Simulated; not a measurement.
Species: the einsteinium ion Es1.4+. Configuration: [Rn] 5f11 7s0.6 (fractional occupations, a model configuration). Calculated with a radial shooting solver on a logarithmic mesh with Libxc functionals: Dirac Kohn-Sham, BLYP, spin-unpolarised, spherical densities, point nucleus; open shells fill j = l - 1/2 first.

Unscreened Slater integrals over Kohn-Sham orbitals (hartree). Large and small components are both included.

integral,value
"F0(7s1/2,7s1/2)",0.26325
"F0(7s1/2,5f7/2)",0.33144
"G3(7s1/2,5f7/2)",0.020837
"F0(7s1/2,5f5/2)",0.33259
"G3(7s1/2,5f5/2)",0.019048
"F0(7s1/2,6p3/2)",0.31918
"G1(7s1/2,6p3/2)",0.043716
"F0(5f7/2,5f7/2)",0.77908
"F2(5f7/2,5f7/2)",0.37808
"F4(5f7/2,5f7/2)",0.24451
"F6(5f7/2,5f7/2)",0.17876
"F0(5f7/2,5f5/2)",0.79359
"F2(5f7/2,5f5/2)",0.38600
"F4(5f7/2,5f5/2)",0.24994
"G2(5f7/2,5f5/2)",0.38536
"G4(5f7/2,5f5/2)",0.24962
"G6(5f7/2,5f5/2)",0.18263
"F0(5f7/2,6p3/2)",0.59974
"F2(5f7/2,6p3/2)",0.25464
"G2(5f7/2,6p3/2)",0.16491
"G4(5f7/2,6p3/2)",0.12062
"F0(5f5/2,5f5/2)",0.80880
"F2(5f5/2,5f5/2)",0.39472
"F4(5f5/2,5f5/2)",0.25601
"F0(5f5/2,6p3/2)",0.60598
"F2(5f5/2,6p3/2)",0.25234
"G2(5f5/2,6p3/2)",0.15706
"G4(5f5/2,6p3/2)",0.11588
"F0(6p3/2,6p3/2)",0.52638
"F2(6p3/2,6p3/2)",0.28603

Timing: the run behind this took 0.29 s of wall time on one thread (processor not recorded).
